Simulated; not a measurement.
**Which is lower?**

The two ends of one reaction step of C2H9AlClN, closed shell (PBE0-D4/def2-TZVP).

A:

| atom | x (Å) | y (Å) | z (Å) |
| --- | --- | --- | --- |
| Al1 | 0.5206 | -1.0445 | -0.3681 |
| C2 | -0.0515 | 1.7091 | 1.3030 |
| C3 | -1.4012 | -1.2827 | -0.3520 |
| Cl4 | 1.7179 | -1.8283 | 1.1825 |
| H5 | 0.4916 | 1.7092 | 0.3554 |
| N6 | 1.4020 | -0.2888 | -1.6933 |
| H7 | -1.1232 | 1.6558 | 1.1148 |
| H8 | 0.1794 | 2.6313 | 1.8355 |
| H9 | 0.2595 | 0.8635 | 1.9185 |
| H10 | -1.6674 | -2.2948 | -0.6716 |
| H11 | -1.8079 | -1.1457 | 0.6528 |
| H12 | -1.9036 | -0.5814 | -1.0231 |
| H13 | 2.4047 | -0.2076 | -1.7368 |
| H14 | 0.9795 | 0.1050 | -2.5178 |

B:

Al1  (0.147, -0.304, 0.418)
C2  (-0.197, 1.400, 1.327)
C3  (-1.315, -1.391, -0.309)
Cl4  (1.786, -1.448, 1.249)
H5  (2.002, 0.784, -0.991)
N6  (1.169, 0.273, -1.264)
H7  (-0.858, 2.057, 0.750)
H8  (0.721, 1.957, 1.540)
H9  (-0.688, 1.232, 2.291)
H10  (-0.955, -2.228, -0.916)
H11  (-1.912, -1.827, 0.498)
H12  (-2.006, -0.806, -0.926)
H13  (1.474, -0.553, -1.769)
H14  (0.632, 0.854, -1.899)
(Å)

Computed with an electronic-structure code (basis: def2-TZVPP); correlated methods freeze the cores. B3LYP uses VWN-RPA correlation.

Which structure is lower at CCSD(T), and by how much? (An estimate is asked for; the value comes from the calculation.)

By the calculation: B, by 4.11 kcal/mol (electronic energy, against the other). By their contacts, A is a complex of CH₅AlClN ([CH3][Al]([NH2])[Cl]) + CH₄ and B is C₂H₉AlClN ([CH3][Al]([CH3])([NH3])[Cl]).

All methods give the same order:

| method | E(B) − E(A) (kcal/mol) |
| --- | --- |
| SPW92 | -7.15 |
| PBE-D4 | -3.97 |
| BLYP-D4 | -1.09 |
| r2SCAN-D4 | -4.14 |
| B97M-V | -3.05 |
| PBE0-D4 | -5.22 |
| B3LYP-D4 | -2.25 |
| r2SCAN0-D4 | -4.98 |
| BHLYP-D4 | -3.28 |
| CAM-B3LYP-D4 | -2.86 |
| wB97X-V | -4.14 |
| wB97M-V | -4.02 |
| B2PLYP | -2.25 |
| PBE-QIDH | -5.46 |
| RPA on PBE | -3.63 |
| HF | -1.25 |
| MP2 | -3.92 |
| CCSD | -3.81 |
| CCSD(T) | -4.11 |

T1 diagnostic: at most 0.009.

Labels in which every atom is bracketed show which atoms are joined, not bond orders.

For scale, one of the runs: CCSD(T)/def2-TZVPP, 303 basis functions, launched by `dft run in.yaml --threads 8 --pin off --events-out ev --progress --plain --max-ram 19148MiB`. Hardware: 8 CPU threads of an Intel Xeon 6975P-C, shared host. Wall time 55 s; peak host memory 11 GiB.
